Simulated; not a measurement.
A geometry optimisation was started from the structure below. C5H8Si (intended: SMILES C1=C[SiH2]C=CC1), flat 2D drawing with 0.05 A of noise.

```xyz
14

C      0.8395    -1.3338    -0.1299
C     -0.6812    -1.3382    -0.0397
Si    -1.5471     0.0879    -0.0053
C     -0.8106     1.2762     0.0839
C      0.7919     1.3070     0.0186
C      1.6127    -0.0068     0.0041
H      1.3491    -2.3523     0.0565
H     -1.3159    -2.3462    -0.0002
H     -2.6181    -0.9282    -0.0030
H     -2.6612     0.9186     0.0121
H     -1.2077     2.2930     0.0239
H      1.3333     2.3761    -0.0017
H      2.3761     0.7333    -0.0067
H      2.5392    -0.6866    -0.0126
```
Charge 0, spin multiplicity 1.

Problem. Does this structure survive relaxation with PBE0/def2-TZVP, restricted as run, and what comes out?

Solution. After 17 energy evaluations the energy has fallen by 344.9 kcal/mol and the intended bonds are there. The end point (C2v): minimum.

Final geometry:
```xyz
14

C      0.7388    -1.2671    -0.2423
C     -0.5848    -1.4324    -0.2641
Si    -1.7295    -0.0029     0.0105
C     -0.5863     1.4300     0.2736
C      0.7374     1.2694     0.2340
C      1.4906     0.0027    -0.0105
H      1.3846    -2.1301    -0.4077
H     -0.9627    -2.4350    -0.4486
H     -2.6210    -0.2242     1.1860
H     -2.6330     0.2159    -1.1563
H     -0.9652     2.4309     0.4652
H      1.3824     2.1343     0.3929
H      2.1668     0.1633    -0.8637
H      2.1820    -0.1549     0.8309
```

Bonds are judged by distance (1.2 times the sum of covalent radii, 1.32 for bridging hydrogen, 1.5 where pieces are held stiffly; atoms across a flat four-ring of two O, N, S or halogen bridges, and doubly bridged s-block atoms, are not joined).
